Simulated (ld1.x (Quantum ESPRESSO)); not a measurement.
**Varying the PAW potential for einsteinium**

Base potential:

```json
{
 "Element": "Es",
 "Generator": "ld1.x (Quantum ESPRESSO) 7.5",
 "Type": "PAW",
 "Functional": "PBE",
 "Relativity": "scalar-relativistic",
 "Frozen core": "[Xe] 4f14 5d10",
 "Valence charge": "21",
 "Reference configuration": "5f11 6s2 6p6 6d0 7s1.5 7p0.5",
 "Partial waves": "6s (bound): rcut 1.85, rcutus 2.00 bohr; 7s (bound): rcut 1.85, rcutus 2.00 bohr; 6p (bound): rcut 2.15, rcutus 2.60 bohr; 7p (bound): rcut 2.15, rcutus 2.60 bohr; 6d (bound, empty): rcut 3.95, rcutus 4.20 bohr; 6d channel at 0.65 Ry: rcut 3.95, rcutus 4.20 bohr; 5f (bound): rcut 1.40, rcutus 1.50 bohr; 5f channel at 3.25 Ry: rcut 1.40, rcutus 1.50 bohr",
 "Local potential": "all-electron potential smoothed inside 2.30 bohr (lloc = -1)",
 "Core correction": "a·sin(br)/r model core inside 0.85 bohr",
 "Augmentation charge": "PSQ, inside the norm-conserving radii"
}
```

Cutoffs, loose and tight: the cutoffs (Ry, on a coarse ladder) from which the occupation-weighted sum of valence levels, in a spherical-Bessel basis at the reference potential, stays within 10 and 1 mRy of its value at 400 Ry. They do not see the model core or the augmentation charge, which bear on the density cutoff. Test errors are all-electron minus pseudo excitation energies from the reference, over the configurations 5f11 6s2 6p6 6d0 7s2 7p0; 5f11 6s2 6p6 6d0 7s1 7p0; 5f11 6s2 6p6 6d0 7s0 7p0; 5f11 6s2 6p6 6d0 7s1.5 7p0; 5f11 6s2 6p6 6d0 7s0 7p2; 5f11 6s2 6p6 6d1 7s0 7p0; 5f10 6s2 6p6 6d0 7s2 7p0. A dash means not determined; rows that change the core or the reference have their own tests. The largest error is taken over the tests solved by every variant that gives reliable tests at all: 5f11 6s2 6p6 6d0 7s0 7p0; 5f11 6s2 6p6 6d0 7s1 7p0; 5f11 6s2 6p6 6d0 7s2 7p0.

Cutoffs are not given where the Bessel-basis levels miss the radial ones by over 6 mRy, ghosts where they miss by over 20 mRy; a channel whose overlap is not positive is not tested.

A file whose overlap is not positive is unfit for use, and its test errors describe a broken file.

| change | outcome | cutoff, loose | cutoff, tight | bound ghosts | largest test error (meV) |
| --- | --- | --- | --- | --- | --- |
| base | generated, overlap not positive | – | – | not determined (overlap not positive) | -13 |
| all radii but the core radius scaled by about 0.81 (s 1.62, p 2.10, d 3.40, f 1.22 bohr, rcut 1.50/1.74/3.20/1.14); local potential all-electron potential smoothed inside 1.86 bohr (lloc = -1) | generated, overlap not positive | – | – | not determined (overlap not positive) | -13 |
| all radii but the core radius scaled by about 0.90 (s 1.80, p 2.34, d 3.80, f 1.36 bohr, rcut 1.68/1.94/3.58/1.26); local potential all-electron potential smoothed inside 2.08 bohr (lloc = -1) | generated, overlap not positive | – | – | not determined (overlap not positive) | -13 |
| all radii but the core radius scaled by about 1.03 (s 2.06, p 2.68, d 4.34, f 1.54 bohr, rcut 1.90/2.22/4.08/1.44); local potential all-electron potential smoothed inside 2.38 bohr (lloc = -1) | generated, overlap not positive | – | – | not determined (overlap not positive) | -13 |
| all radii but the core radius scaled by about 1.10 (s 2.20, p 2.86, d 4.62, f 1.66 bohr, rcut 2.04/2.36/4.36/1.54); local potential all-electron potential smoothed inside 2.54 bohr (lloc = -1) | generated, overlap not positive | – | – | not determined (overlap not positive) | -15 |
| all radii but the core radius scaled by about 1.17 (s 2.34, p 3.04, d 4.92, f 1.76 bohr, rcut 2.16/2.52/4.62/1.64); local potential all-electron potential smoothed inside 2.70 bohr (lloc = -1) | generated, overlap not positive | – | – | not determined (overlap not positive) | +20 |
| all radii but the core radius scaled by about 1.23 (s 2.46, p 3.20, d 5.18, f 1.84 bohr, rcut 2.28/2.64/4.86/1.72); local potential all-electron potential smoothed inside 2.84 bohr (lloc = -1) | generated, overlap not positive | – | – | not determined (overlap not positive) | -12 |
| all radii but the core radius scaled by about 1.38 (s 2.76, p 3.58, d 5.78, f 2.06 bohr, rcut 2.54/2.96/5.44/1.92); local potential all-electron potential smoothed inside 3.16 bohr (lloc = -1) | failed: compute_chi: n is too large | – | – | – | – |

**Question.** What comes out with this change to the base: all radii but the core radius scaled by about 1.31 (s 2.62, p 3.40, d 5.48, f 1.96 bohr, rcut 2.42/2.80/5.16/1.82); local potential all-electron potential smoothed inside 3.00 bohr (lloc = -1)?

**Answer.** outcome: generated, overlap not positive; bound ghosts: not determined (overlap not positive); largest test error (meV): +16. A file whose overlap is not positive is unfit for use, and its test errors describe a broken file.

**Question.** What comes out with this change to the base: all radii but the core radius scaled by about 0.76 (s 1.52, p 1.96, d 3.18, f 1.14 bohr, rcut 1.40/1.62/2.98/1.06); local potential all-electron potential smoothed inside 1.74 bohr (lloc = -1)?

**Answer.** outcome: generated; cutoff, loose: 160 Ry; cutoff, tight: 260 Ry; bound ghosts: none; largest test error (meV): -12.

**Question.** What comes out with this change to the base: all radii but the core radius scaled by about 0.97 (s 1.94, p 2.50, d 4.06, f 1.44 bohr, rcut 1.78/2.08/3.82/1.36); local potential all-electron potential smoothed inside 2.22 bohr (lloc = -1)?

**Answer.** outcome: generated, overlap not positive; bound ghosts: not determined (overlap not positive); largest test error (meV): -65. A file whose overlap is not positive is unfit for use, and its test errors describe a broken file.

Reading the sweep of the scale of all radii but the core radius (base = 1) (base included, trends over the rows without a ghost): The generation fails at 1.38.

Cost: 11 timed runs behind this (1 unconverged or failed) lasted 0.2 to 4.3 s of wall time each (median 3.3 s), on one thread (processor not recorded).
